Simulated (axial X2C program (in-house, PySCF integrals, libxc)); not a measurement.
Potential curves of LrB, with spin–orbit coupling

Computed with an in-house relativistic program for diatomic molecules. Two-component (2c) means X2C with spin–orbit coupling and atomic mean-field two-electron Coulomb and Gaunt terms. Basis: Lr dyall-cv3z [15s16p12d8f4g], B dyall-v3z [7s6p2d1f] (cores contracted in-house); Gaussian nuclei, density fitting, unrestricted open shells. Masses: Lr 262.110 u, B 11.009 u.

State: Ω = 1 (⟨Sz⟩ = 0.99, ⟨Lz⟩ = 0.01 at TPSSh). Energies in cm⁻¹ from the lowest point of each curve. Fits are polynomials in 1 − R0/R over 0.85 to 1.23 times the lowest point R0.

| R (Å) | TPSSh | BLYP |
| --- | --- | --- |
| 2.0410 | 4516 | 5201 |
| 2.1349 | 1902 | 2370 |
| 2.2052 | 762 | 1071 |
| 2.2756 | 165 | 319 |
| 2.3460 | 0 | 0 |
| 2.4281 | 226 | 48 |
| 2.5102 | 789 | 429 |
| 2.6158 | 1853 | 1253 |
| 2.7448 | 3461 | 2555 |
| 2.9325 | 6031 | 4664 |
| 3.1906 | 9464 | 7450 |
| 3.5190 | 13148 | 10350 |

Occupations by symmetry block were frozen at the best pattern of an incomplete PBE0 search. Density functionals use the spin component along the axis (collinear). Other states lie close and PBE0, whose exact exchange favours high spin, may order them wrongly; the determinant shown need not be the ground state. The nearest other 2c determinant of the search, Ω = 2, lies 0.43 eV up at the distance of the search. With several unpaired electrons one determinant need not be a pure state. Open-shell Ω = 0 determinants with evenly filled partner blocks cannot be reached by this program, so the Ω shown need not be the lowest component. This is the Ω = 1 component of a π² triplet; the 0⁺ component is not one determinant and can lie lowest. The determinant is spin-polarised beyond a pure state at some levels (its spin-free form has ⟨S²⟩ too high), which makes Re and μ there less reliable.

What are Re and ωe at the TPSSh level?

At TPSSh, 2c: Re = 2.342 Å, ωe ≈ 468 cm⁻¹; Be follows as 0.291 cm⁻¹.

What are Re and ωe at the BLYP level?

At BLYP, 2c: Re = 2.376 Å, ωe ≈ 439 cm⁻¹; Be follows as 0.283 cm⁻¹.

Timing: of two timed runs behind this (inputs of 2 atoms), the shorter took 8.4 s of wall time and the longer 25 s, on 2 threads of Intel Xeon Platinum 8375C (Ice Lake). The hosts were shared with other jobs.
